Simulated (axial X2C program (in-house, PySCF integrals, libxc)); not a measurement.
**Potential curves of SgH⁺, two-component**

All values were computed with an in-house all-electron X2C program for linear molecules (integrals from PySCF). Two-component (2c) means X2C with spin–orbit coupling and atomic mean-field two-electron Coulomb and Gaunt terms. Basis: Sg dyall-cv3z [15s16p12d9f4g], H dyall-v3z [6s2p1d] (cores contracted in-house); Gaussian nuclei, density fitting, unrestricted open shells. Masses: Sg 269 u (mass number), H 1.008 u.

State: Ω = 0 (closed shell). Energies in kJ/mol from the fragments at the same level (Sg+ + H). Fits are polynomials in 1 − R0/R over 0.85 to 1.23 times the lowest point R0.

```csv
R (Å),MP2,CCSD,HF,PBE0
1.5561,-169.96,-198.92,-62.60,-192.86
1.6074,-183.98,-214.01,-76.97,-206.53
1.6587,-191.42,-222.57,-84.63,-213.84
1.7100,-193.51,-225.83,-86.80,-215.98
1.7698,-190.49,-224.28,-83.70,-213.25
1.8297,-182.85,-218.21,-75.78,-206.11
1.9066,-167.96,-205.53,-60.22,-192.12
```

Correlated methods: 6 electrons correlated (number of frozen shells: Sg 6 s, 5 p, 3 d, 2 f; H none), 276 virtual spin orbitals or spinors in MP2, 90 natural virtuals in coupled cluster.

One determinant describes the state; a PBE0 search over occupations chose it and may have missed a lower one. The closed shell is kept restricted, so the energy runs too high when the bond is stretched far. De is counted from the lowest determinant-based energies of the atoms at the same level, without counterpoise correction. CCSD ran in a truncated set of natural virtual spinors with an MP2 remainder; without triples it tends to underbind. The 2c shell is closed although the spin-free state is open, so other pairings can mix in. Without a current term, density functionals place determinants with orbital angular momentum somewhat too high. With the outer-core shells frozen, correlated bond lengths of heavy atoms tend to come out a few hundredths of an ångström too long. The lowest spin-free determinant has another configuration (M_S = 2, Λ = 1), so the order of states is uncertain and this need not be the ground state. Coupled cluster ran on the points near the minimum only. MP2 and coupled cluster on one determinant become unreliable at the stretched end.

Fit the MP2 curve near its minimum: give the equilibrium distance, the harmonic wavenumber and the well depth.

At MP2, 2c: Re = 1.707 Å, ωe ≈ 2170 cm⁻¹, De = 2.01 eV to Sg+ + H; Be follows as 5.76 cm⁻¹.

What are Re, ωe and De at the CCSD level?

At CCSD, 2c: Re = 1.722 Å, ωe ≈ 2080 cm⁻¹, De = 2.34 eV to Sg+ + H; Be follows as 5.66 cm⁻¹.

What are Re, ωe and De at the HF level?

At HF, 2c: Re = 1.707 Å, ωe ≈ 2200 cm⁻¹, De = 0.90 eV to Sg+ + H; Be follows as 5.76 cm⁻¹.

What are Re, ωe and De at the PBE0 level?

At PBE0, 2c: Re = 1.709 Å, ωe ≈ 2110 cm⁻¹, De = 2.24 eV to Sg+ + H; Be follows as 5.75 cm⁻¹.

Time and hardware: 4 timed runs behind this (inputs of 2 atoms) took 7.1 to 19 s of wall time each, on one thread of Arm Neoverse V2. The hosts were shared, so the times are rough.
